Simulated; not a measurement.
An input meant for Cu(IH)(SMe) (C₄H₇CuN₂S) (charge 0, singlet).

```yaml
crystal:
  periodic: [false, false, false]
  atoms:
    - {symbol: C, position_ang: [0.208207, -0.494060, 0.723187]}
    - {symbol: C, position_ang: [0.840825, -0.253378, 2.910852]}
    - {symbol: C, position_ang: [-0.421808, -0.770365, 2.907386]}
    - {symbol: C, position_ang: [-0.469659, 1.126988, -3.717675]}
    - {symbol: Cu, position_ang: [0.206010, -0.473519, -1.146359]}
    - {symbol: N, position_ang: [1.189978, -0.098419, 1.582354]}
    - {symbol: N, position_ang: [-0.773140, -0.902184, 1.576961]}
    - {symbol: S, position_ang: [0.233893, -0.516617, -3.293892]}
    - {symbol: H, position_ang: [2.076317, 0.264582, 1.250449]}
    - {symbol: H, position_ang: [1.500739, 0.008789, 3.733671]}
    - {symbol: H, position_ang: [-1.079984, -1.047797, 3.726583]}
    - {symbol: H, position_ang: [-1.657767, -1.264869, 1.240193]}
    - {symbol: H, position_ang: [-1.497900, 1.252165, -3.342564]}
    - {symbol: H, position_ang: [-0.501336, 1.211558, -4.815500]}
    - {symbol: H, position_ang: [0.145617, 1.957135, -3.335657]}
basis:
  gaussian: {orbitals: "6-31G*", final_grid: {core_spheres: 1, valence_spheres: 1, degree: 1}}
hamiltonian: {xc: {name: PBE}}
```

```sh
$ dft run in.yaml --threads 4 --pin off --events-out ev --progress --plain --max-ram 4787MiB
```

It prints (some lines left out):

```
Functional definition: PBE
1896 factors; their error is unknown
mean field evaluation 1: about -62679.4407 eV, gradient 6.8e1 eV
mean field evaluation 2: about -62634.9421 eV, gradient 2.0e2 eV
mean field evaluation 4: about -62690.1285 eV, gradient 1.8e1 eV
mean field evaluation 8: about -62690.5362 eV, gradient 5.7e-1 eV
mean field evaluation 16: about -62774.5022 eV, gradient 1.3e2 eV
mean field evaluation 32: about -62911.4610 eV, gradient 3.4e-5 eV
mean field evaluation 64: about -62910.4028 eV, gradient 1.1e1 eV
mean field evaluation 96: about -62849.8502 eV, gradient 1.2e2 eV
a density is far from that of the atoms, so the factors are made again for it
1848 factors; integrals over basis functions are off by at most 3.3e-4 eV
mean field evaluation 128: about -62683.7681 eV, gradient 6.7e1 eV
mean field -62911.45861787 eV, -2311.9534612883 hartree, gradient 4.4e-5 eV, S^2 0.000000; 0 other end points of the search recorded, 0 dependent functions left out
reference -62911.45876750 eV, -2311.9534667872 hartree; 45, 45 occupied and 114, 114 virtual orbitals, 1848 factors
Total energy: -62911.45876750 eV, -2311.9534667872 hartree
```

(1) What is wrong with this run?

Results:

(1) The integration grid is far too coarse. The run converged. The result belongs to that input, not to the species as meant.

Time and hardware: the run behind this (15 atoms in its input) took 16 s of wall time on 4 threads of Arm Neoverse V2. The host was shared, so the time is rough. The program was a development build.
